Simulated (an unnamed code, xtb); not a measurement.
One start relaxed at several levels (xtb for GFN2-xTB, else the unnamed code in def2-TZVP; the unnamed code runs restricted): Si(OH)4, start shape: trigonal monopyramidal.

```xyz
9

Si    -0.1113    -0.1532    -0.3029
O      0.4390     1.0134     0.9250
H      0.6121     0.6352     1.8013
O     -0.2053     1.1570    -1.5055
H      0.0447     2.0344    -1.1761
O     -1.5289    -0.5426     0.7024
H     -2.1268    -1.2080     0.3276
O      1.4002    -1.0740    -0.1055
H      1.4765    -1.8618    -0.6663
```
Charge 0, spin multiplicity 1.

The start has about Cs symmetry, which a relaxation tends to keep; saddle points are then followed down their imaginary modes, and whether a run stops on one can hang on numerical noise. Bonds are judged by distance (1.2 times the sum of covalent radii, 1.32 for bridging hydrogen, 1.5 where pieces are held stiffly; atoms across a flat four-ring of two O, N, S or halogen bridges, and doubly bridged s-block atoms, are not joined).

```tsv
level	first stationary point	lowering from it (kcal/mol)	final structure	point group	O–Si bonds (Å)	O–H bonds (Å)	lowest mode (cm⁻¹)	rough cost (core-s, shared machine)
GFN2-xTB	first-order saddle, 178i cm⁻¹	1.7	same bonds, tetrahedral	S4	1.625	0.952	203	-
PBE	saddle of order 3, 270i, 202i, 42i cm⁻¹	3.3	same bonds, tetrahedral	S4	1.649	0.970	188	500
PBE0	saddle of order 2, 286i, 174i cm⁻¹	3.1	same bonds, tetrahedral	S4	1.631	0.958	194	600
```
